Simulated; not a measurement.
Results at the PBE0-D4/def2-TZVP geometry: HOMO–LUMO gap (B3LYP/def2-TZVPP) 5.85 eV; size of the dipole moment (B3LYP/def2-TZVPP) 1.98 D; HOMO–LUMO gap (PBE/def2-TZVPP) 4.34 eV.

Each molecule was computed in one conformer, which needn't be the lowest.

Problem. Which molecule gave them?
A. `Cc1cccc(O)c1C`
B. `C=C1CC(=O)O1`
C. `CC/C=C\Cl`
D. `COc1ccc(C(=O)O)cc1`

Solution. A. The others give `COc1ccc(C(=O)O)cc1`: 5.30, 3.72, 3.81; `C=C1CC(=O)O1`: 6.89, 3.53, 5.06; `CC/C=C\Cl`: 6.76, 1.54, 5.07.

B3LYP here is the variant with VWN-RPA as its local correlation; programs differ in this.

Wall times of runs on species here: PBE0-D4/def2-TZVP vibrational analysis (2 runs), 2.5 to 3.1 min each. They ran on 4 threads of Arm Neoverse V1. Shared hosts; development build.
